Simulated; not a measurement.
Pulling on the N3–H4 bond in H3NSi (SMILES N[SiH]) (multiplicity 1 held, fragments rigid). Energies count from the point at 1.009 Å.
Geometry at that point (charge 0, multiplicity 1):
```xyz
5

Si    -0.2447     0.3910     0.5100
H     -0.5860     1.4739    -0.5153
N      0.3978    -0.6896    -0.6544
H      0.4631    -0.5284    -1.6484
H      0.7649    -1.5931    -0.3951
```

Restricted levels (R-, RO-) in cc, def2 and unpolarised 6-31G sets keep to the state of the molecule at rest. Unrestricted levels (U-) break spin symmetry where that is lower. Active spaces are followed from a long bond inwards. Levels need not reach the same state.

Frozen-core correlation.

The values were computed with an electronic-structure code. Each number belongs to the level named beside it.

```json
[
 {"level": "R-HF/cc-pV(D+d)Z", "energy at R = 3.229 Å (kJ/mol)": "830.3"},
 {"level": "R-SCS-MP2/cc-pV(D+d)Z", "energy at R = 3.229 Å (kJ/mol)": "511.6"},
 {"level": "R-CCSD/cc-pV(D+d)Z", "energy at R = 3.229 Å (kJ/mol)": "515.8"},
 {"level": "U-CCSD/cc-pV(D+d)Z", "energy at R = 3.229 Å (kJ/mol)": "441.3"},
 {"level": "R-CCSDT/cc-pV(D+d)Z", "energy at R = 3.229 Å (kJ/mol)": "432.4"},
 {"level": "R-CCSDT(Q)/cc-pV(D+d)Z", "energy at R = 3.229 Å (kJ/mol)": "416.8"},
 {"level": "CASSCF(2,2)/cc-pV(D+d)Z", "energy at R = 3.229 Å (kJ/mol)": "454.9"},
 {"level": "SC-NEVPT2 on CASSCF(2,2)/cc-pV(D+d)Z", "energy at R = 3.229 Å (kJ/mol)": "[?]"},
 {"level": "FIC-MRCISD+Q on CASSCF(2,2)/cc-pV(D+d)Z", "energy at R = 3.229 Å (kJ/mol)": "447.5"}
]
```

At this long bond R-CCSD ends too high (515.8 kJ/mol, against 447.5 from FIC-MRCISD+Q), which is a failure of coupled cluster on a closed-shell reference and not the bond's true energy.

Q: What belongs in the gaps?

A: 
- SC-NEVPT2 on CASSCF(2,2)/cc-pV(D+d)Z, energy at R = 3.229 Å (kJ/mol): 472.0

Doubts at one or more of the structures used: a restricted determinant that unrestricted orbitals would lower (R-HF/cc-pV(D+d)Z, R-SCS-MP2/cc-pV(D+d)Z, R-CCSD/cc-pV(D+d)Z, R-CCSDT/cc-pV(D+d)Z, R-CCSDT(Q)/cc-pV(D+d)Z); other coupled-cluster roots lie near (R-CCSD/cc-pV(D+d)Z, R-CCSDT/cc-pV(D+d)Z, R-CCSDT(Q)/cc-pV(D+d)Z); a spin-contaminated determinant (U-CCSD/cc-pV(D+d)Z); T1 above 0.05 (U-CCSD/cc-pV(D+d)Z, R-CCSDT/cc-pV(D+d)Z, R-CCSDT(Q)/cc-pV(D+d)Z).
